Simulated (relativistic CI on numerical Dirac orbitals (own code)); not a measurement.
Radial Dirac CI calculation of Ac I.

Command:

```sh
python run_levels.py task.json out
```

Input:

```
atom Ac  Z=89  charge=0  electrons=89
nucleus A=227  rms_radius_fm=7.3707
hamiltonian dirac-coulomb  breit=on  qed=on  c_scale=1
orbitals kli  potential=per-configuration
slater_scale 1
correlation none
mixing on
grid step=0.0125 r_max=323.6
scf mixing=0.4 start=green max_iterations=150 tolerance=2e-08 node_fill=0.05
configurations
  [Rn] 6d 7s2
end
```

Output:

```
SCF 1: [Rn] 6d 7s2
 iter      energy (Ha)   residual   last orbital (Ha)
    1    -25742.108174   1.75e+00     -0.16719
    2    -25754.182463   7.77e-01     -0.18032
    3    -25755.911637   3.07e-01     -0.20920
    4    -25756.141914   6.61e-02     -0.22828
    5    -25756.149247   5.12e-03     -0.23202
    6    -25756.150399   1.63e-03     -0.23248
    7    -25756.150682   1.42e-04     -0.23312
    8    -25756.150708   1.02e-04     -0.23317
    9    -25756.150696   1.55e-05     -0.23318
   10    -25756.150693   8.44e-07     -0.23319
   11    -25756.150693   2.67e-07     -0.23319
   12    -25756.150693   2.32e-08     -0.23319
   13    -25756.150693   1.18e-08     -0.23319
orbital energies (Ha): 5d3/2 -3.0998  5d5/2 -2.8771  6s -1.5391  6p1/2 -0.9851  6p3/2 -0.7449  7s -0.2332  6d3/2 -0.1746  6d5/2 -0.1622
configuration averages (Ha): Dirac-Coulomb, Breit, QED
  6d                          -25756.150693   33.252497   23.143711
levels: no., configuration, term, J, E (cm-1), weight
   1 6d                     2D   3/2              0.0  1.00
   2 6d                     2D   5/2           1540.8  1.00
lowest total energy -25699.758697 Ha
end: converged
```

Against the reference input this run has: nuclear radius 7.3707 fm. The reference run ends at -25705.669113 Ha with Breit and QED terms. With a changed speed of light or nuclear radius the levels are not those of the real ion, and the QED model is not rescaled.

With so few configurations and no correlation, terms lie too far apart (by 10 to 50 % or more near neutrality), their order can be wrong, and levels of other configurations are missing.
